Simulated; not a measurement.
Reactions of C$_{3}$H$_{8}$FN, SMILES `CCC(N)F`.

Isolated molecules relaxed with PBE0-D4/def2-TZVP; ΔE leaves out vibrations. CCSD(T)/CBS adds triple-zeta CCSD(T) − MP2 to the extrapolated MP2 energy (def2 sets, frozen cores). This one scheme is used for every species. Functionals use def2-TZVPP. Each species was taken in one conformer, which may not be the lowest.

```tsv
reaction	MP2/CBS(def2) (kJ/mol)	B2PLYP (kJ/mol)	CCSD/CBS(def2) (kJ/mol)	CCSD(T)/CBS(def2) (kJ/mol)
`CCC(N)F` + `CNN` → `CN(C)N` + `CC(N)F`	10	9	12	10
`CCC(N)F` + CH₃OH → `NC(F)CO` + `CC`	-14	-16	-13	-14
`CCC(N)F` + `[SiH3]P` → `CC[SiH2]P` + `NCF`	-16	-12	-12	-12
`CCC(N)F` + `NO` → `CON` + `CC(N)F`	44	33	40	40
`CCC(N)F` + `OCS` → `NC(F)OCS` + `CC`	9	0	8	7
`CCC(N)F` + H–F → `CCF` + `NCF`	71	45	59	62
```

Largest T1 diagnostic: 0.013, for `[SiH3]P`.

Wall times of runs on species here: PBE0-D4/def2-TZVP vibrational analysis (13 runs), 1.2 s to 2.8 min each. They ran on 2 to 4 threads of various AMD EPYC, Arm Neoverse and Intel Xeon processors (where recorded). Some shared hosts; development build.
